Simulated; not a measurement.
Values are calculated unless marked as measured or tabulated.
Fractional charge and spin in the 6s shell of curium: the spin-up occupation runs from 0 to 1 and the spin-down occupation from 0 to 1; the fullest corner is Cm2+, [Xe] 4f14 5d10 5f(up 4, down 4) 6p6 6s(up 1, down 1). Code: a radial shooting solver on a logarithmic mesh with Libxc functionals. Model: scalar-relativistic Kohn-Sham, PBEsol, spin-polarised, spherical densities, finite nucleus; Fermi nuclear charge, rms radius of each element as measured or else 0.836 A^(1/3) + 0.57 fm. Energy (eV) above the fullest corner. The planes named below are the two flat planes that join the four corners, with an edge along up + down = one added electron.

down \ up,0,0.25,0.5,0.75,1
0,159.823,136.759,114.573,93.254,72.793
0.25,136.759,114.623,93.353,72.939,53.369
0.5,114.573,93.353,72.988,53.465,34.772
0.75,93.254,72.939,53.465,34.819,16.988
1,72.793,53.369,34.772,16.988,0.000

Corners above the fullest one (they belong to Cm3+ and the next ion): (up 1, down 0) 72.793 eV, (up 0, down 1) 72.793 eV, (up 0, down 0) 159.82 eV. With half an added electron in each spin the energy lies 0.195 eV from the planes, and with half an added electron in spin up alone -1.735 eV. The planes are only a guide here: the flat-plane condition holds for ground states with one frontier orbital, while this shell lies below other occupied shells, so the corners above the fullest one are inner-hole states and not the ground states of those ions.

Cost: 15 timed runs behind this took 0.42 to 0.44 s of wall time each (median 0.43 s), on one thread (processor not recorded).
